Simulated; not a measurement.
An input meant for Mg2Se2⁺ (charge 1, doublet; atoms displaced at random, 0.15 Å in each coordinate).

```yaml
crystal:
  periodic: [false, false, false]
  atoms:
    - {symbol: Mg, position_ang: [-1.862803, 2.159201, 1.382184]}
    - {symbol: Mg, position_ang: [2.126489, -1.462382, -1.662127]}
    - {symbol: Se, position_ang: [1.770009, -1.161547, 3.915816]}
    - {symbol: Se, position_ang: [-2.159487, 0.839818, -3.856475]}
basis:
  gaussian: {orbitals: def2-SVPD}
total_charge: 1
magnetization: {spin_polarized: true, initial_magnetization: 1}
hamiltonian: {xc: {name: B97}}
scf: {lower_state_search: off}
```

```sh
$ dft run in.yaml --threads 4 --pin off --events-out ev --progress --plain --max-ram 3916MiB
```

Shortened log:

```
Functional definition: B97
  name "B97"
  cite "Becke, J. Chem. Phys. 107, 8554 (1997) doi:10.1063/1.475007"
  parameter cx = 0.1943
  parameter cx0 = 0.8094
  parameter cx1 = 0.5073
  parameter cx2 = 0.7481
  parameter css0 = 0.1737
  parameter css1 = 2.3487
  parameter css2 = -2.4868
  parameter cos0 = 0.9454
  parameter cos1 = 0.7471
  parameter cos2 = -4.5961
  exchange = spin_sum(e_x_unif_s*poly(b97_u_x, cx0, cx1, cx2)) + cx*exact_x
  correlation = spin_sum(e_c_pw_same_spin*poly(b97_u_same, css0, css1, css2))
      + integral(e_c_pw_opposite_spin*poly(b97_u_opposite, cos0, cos1, cos2))
these checks for a lower state are left out or cut short: stability, starts, cluster_reference, orbital_swaps, neighbouring_geometries, increment
1092 factors; integrals over basis functions are off by at most 3.9e-4 eV
mean field evaluation 1: about -141517.7357 eV, gradient 3.8e1 eV
mean field evaluation 2: about -141175.6907 eV, gradient 9.4e1 eV
mean field evaluation 4: about -141434.0219 eV, gradient 5.9e1 eV
mean field evaluation 8: about -141547.2846 eV, gradient 2.9e0 eV
mean field evaluation 16: about -141549.6655 eV, gradient 9.9e-2 eV
mean field evaluation 32: about -141549.7309 eV, gradient 2.2e-1 eV
mean field -141549.73301958 eV, -5201.8567426145 hartree, gradient 2.4e-6 eV, S^2 2.753218; 0 other end points of the search recorded, 0 dependent functions left out
reference -141549.73308538 eV, -5201.8567450326 hartree; 46, 45 occupied and 78, 79 virtual orbitals, 1092 factors
Total energy: -141549.73308538 eV, -5201.8567450326 hartree
Checks for a lower state left out: stability, starts, cluster_reference, orbital_swaps, neighbouring_geometries, increment
```

Q: Something in this input is off. What?

A: The geometry is stretched to more than twice its size. The run converged. The result belongs to that input, not to the species as meant. The charge 1 doublet is spin-contaminated (final ⟨S²⟩ up to 2.75, 0.75 for a pure state).

The run behind this (4 atoms in its input) took 21 s of wall time on 4 threads of Arm Neoverse V1. The host was shared with other jobs. The program was a development build.
